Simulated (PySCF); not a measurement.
PySCF was given this input:
```python
from pyscf import gto, scf, mp

mol = gto.M(
    atom='''
C     1.325170    0.179964   -0.009489
C     0.060959    0.441362   -0.016029
H     2.256522    0.693605   -0.030098
H    -0.311249    1.475660   -0.052421
C    -1.045896   -0.572802    0.022998
H    -0.642507   -1.580553    0.058364
H    -1.670082   -0.408215    0.900581
H    -1.674084   -0.471648   -0.861307
''',
    basis='cc-pvdz',
    charge=0,
    spin=1,
    verbose=4,
    max_memory=1800,
)

mf = scf.UHF(mol)
mf.kernel()

pt = mp.MP2(mf, frozen=3)
pt.kernel()
print('E(MP2) = %.10f' % pt.e_tot)
```

What does this run give for the number of basis functions, SCF-reference Mulliken (on the basis functions themselves) charges in atom order, MP2 correlation energy, nuclear repulsion energy?


- number of basis functions: 67
- SCF-reference Mulliken (on the basis functions themselves) charges in atom order: C1 -0.07, C2 -0.15, H3 0.06, H4 0.04, C5 0.00, H6 0.03, H7 0.04, H8 0.04
- MP2 correlation energy: -0.3732 Eh
- nuclear repulsion energy: 64.7735 Eh

These values belong to the state on which the SCF converged, which isn't shown to be the lowest.
